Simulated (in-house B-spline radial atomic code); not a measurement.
Ionisation energies with and without relativity, with size and susceptibility from the Dirac run. Dirac energy differences include first-order Breit, QED and recoil terms. NIST's values go from ground level to ground level; the uncertainty of those that are theory runs from under 0.1 % in few-electron ions to several per cent in heavy many-electron ones. Computed with a radial B-spline atomic code at the basis-set limit: non-relativistic Hartree-Fock and Dirac-Hartree-Fock, averages of the configuration (point nuclei without relativity, finite nuclei with it).

For ions that NIST doesn't list, the configuration is carried over from the isoelectronic series.

Some pairs differ by more than the removed electron.

```
ion           configuration     configuration after  ionisation non-relativistic (eV)  ionisation Dirac Breit and QED (eV)  tabulated value (eV)  radius at density 0.001 (bohr)  diamagnetic susceptibility (10⁻⁶ cm³/mol)
Ne+            [He] 2s2 2p5            [He] 2s2 2p4                             41.05                                41.02              40.96297                           2.578                                     -5.346
 P+            [Ne] 3s2 3p2            [Ne] 3s2 3p1                                 ?                                    ?                     ?                               ?                                          ?
 S+            [Ne] 3s2 3p3            [Ne] 3s2 3p2                             21.34                                21.32              23.33788                           3.711                                    -16.658
Ti+            [Ar] 3d2 4s1                [Ar] 3d2                                 ?                                    ?                     ?                               ?                                          ?
Xe+       [Kr] 4d10 5s2 5p5       [Kr] 4d10 5s2 5p4                             20.80                                20.87                20.975                            4.13                                    -40.546
Gd+        [Xe] 4f7 5d1 6s1            [Xe] 4f7 5d1                                 ?                                    ?                     ?                               ?                                          ?
Ho+           [Xe] 4f11 6s1               [Xe] 4f11                             10.25                                10.89                11.781                           4.463                                    -43.096
Np+        [Rn] 5f4 6d1 7s1                [Rn] 5f5                              4.64                                11.19                  11.5                            4.81                                    -63.506
Db+       [Rn] 5f14 6d2 7s2       [Rn] 5f14 6d2 7s1                             11.85                                14.96                    14                           4.579                                    -57.892
Bh+       [Rn] 5f14 6d4 7s2       [Rn] 5f14 6d4 7s1                             12.59                                16.69                  17.5                           4.424                                    -57.591
Hs+       [Rn] 5f14 6d5 7s2       [Rn] 5f14 6d5 7s1                             12.92                                17.54                  18.2                           4.344                                    -57.212
Mc+  [Rn] 5f14 6d10 7s2 7p2  [Rn] 5f14 6d10 7s2 7p1                             13.55                                14.54                     -                           4.465                                     -62.36
```

(1) Fill in the row of P+.

(2) Fill in the row of Ti+.

(3) Fill in the row of Gd+.

Results:

(1) ionisation non-relativistic (eV): 18.47; ionisation Dirac Breit and QED (eV): 18.46; tabulated value (eV): 19.76949; radius at density 0.001 (bohr): 3.85; diamagnetic susceptibility (10⁻⁶ cm³/mol): -16.619.

(2) ionisation non-relativistic (eV): 12.64; ionisation Dirac Breit and QED (eV): 12.72; tabulated value (eV): 13.5755; radius at density 0.001 (bohr): 4.219; diamagnetic susceptibility (10⁻⁶ cm³/mol): -23.372.

(3) ionisation non-relativistic (eV): 10.44; ionisation Dirac Breit and QED (eV): 11.09; tabulated value (eV): 12.076; radius at density 0.001 (bohr): 4.652; diamagnetic susceptibility (10⁻⁶ cm³/mol): -47.79.

Run times: 48 timed runs behind this took 0.03 to 3.2 s of wall time each (median 0.48 s), on one thread (processor not recorded).
